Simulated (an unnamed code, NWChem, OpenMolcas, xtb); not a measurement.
**Loss of SiH4: C2H10Si2 → C2H6Si + SiH4**

Species: C2H10Si2 `[SiH3]CC[SiH3]`, singlet; C2H6Si (vinylsilane) `C=C[SiH3]`, singlet; SiH4 (silane) `[SiH4]`, singlet. 

Shapes, held fixed at every level: PBE0-D4/def2-TZVP. Flexible molecules stand in one conformer, not always the lowest. Programs: unnamed code, NWChem 7.3.0, OpenMolcas 26.06, xtb 6.7.1. A level may come from different programs for different species; with the same settings they agree closely. Electronic energies: no zero-point or thermal term.

```tsv
level	kind	ΔE (kJ/mol)	less CCSD(T)/CBS estimate
GFN0-xTB	semi-empirical	+6.8	-121.0
HF/def2-TZVPP	Hartree–Fock	+94.0	-33.8
r2SCAN-D4/def2-TZVPP	meta-GGA	+135.8	+8.0
B3LYP/6-31G* (Cartesian functions)	global hybrid	+113.1	-14.7
PBE0-D4/def2-TZVPP	global hybrid	+145.7	+17.9
B2PLYP/def2-TZVPP	double hybrid	+115.7	-12.1
CCSD(T)/def2-TZVPP	coupled cluster or CI	+124.2	-3.6
CCSD(T)/CBS estimate	coupled cluster or CI	+127.8	0.0
```

The highest level, CCSD(T)/CBS estimate, gives ΔE = +127.8 kJ/mol; the levels span +6.8 to +145.7. GFN0-xTB strays far from the other rows. The column of differences is taken from that level and isn't an error. No measured value is set beside it here. The CBS estimate extrapolates MP2 from def2-TZVPP and def2-QZVPP and adds CCSD(T) − MP2 in the triple-zeta set, cores frozen.

Time and hardware: NWChem (14 atoms), 90 s on one thread. Each time covers all that its run computed. Some hosts were shared with other jobs. The unnamed code was a development build.
